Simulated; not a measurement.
`FB[SiH3]` and `CB(F)[SiH3]` differ in one atom or group.

PBE0-D4/def2-TZVP geometries, multiplicity 1.

| property | `FB[SiH3]` |
| --- | --- |
| HOMO–LUMO gap (B3LYP/def2-TZVPP) / eV | 6.04 |
| HOMO energy (B3LYP/def2-TZVPP) / eV | -8.00 |
| size of the dipole moment (B3LYP/def2-TZVPP) / D | 0.53 |
| size of the dipole moment (PBE/def2-TZVPP) / D | 0.42 |
| LUMO energy (PBE0/def2-TZVPP) / eV | -1.75 |
| HOMO–LUMO gap (PBE0/def2-TZVPP) / eV | 6.44 |

Q: Give the same properties after the change, and the shifts. (Estimate.)

A: the program gave:
```tsv
property	`CB(F)[SiH3]`	shift
HOMO–LUMO gap (B3LYP/def2-TZVPP) / eV	6.34	0.30
HOMO energy (B3LYP/def2-TZVPP) / eV	-7.76	0.24
size of the dipole moment (B3LYP/def2-TZVPP) / D	1.33	0.80
size of the dipole moment (PBE/def2-TZVPP) / D	1.31	0.89
LUMO energy (PBE0/def2-TZVPP) / eV	-1.22	0.53
HOMO–LUMO gap (PBE0/def2-TZVPP) / eV	6.73	0.29
```

With PBE0 the HOMO rises by 0.24 eV and the LUMO rises by 0.53 eV, so the gap widens by about 0.29 eV. PBE moves the HOMO by 0.22 eV and ωB97M-V by 0.25 eV. Dipoles are sizes alone; their direction can turn.

B3LYP here is the variant with VWN-RPA as its local correlation; programs differ in this.

Positive LUMOs are unbound, so they and the gaps depend on the basis.

Wall-clock times of runs on species here (7 to 10 atoms): PBE0-D4/def2-TZVPP single point (2 runs), 1.2 to 3.4 s each; B97M-V/def2-TZVPP single point (2 runs), 3.6 to 12 s each; PBE0-D4/def2-TZVP relaxation (2 runs), 7.5 to 29 s each; PBE0-D4/def2-TZVP vibrational analysis (2 runs), 35 s to 2.4 min each. They ran on 2 threads (processor not recorded). The program was a development build.
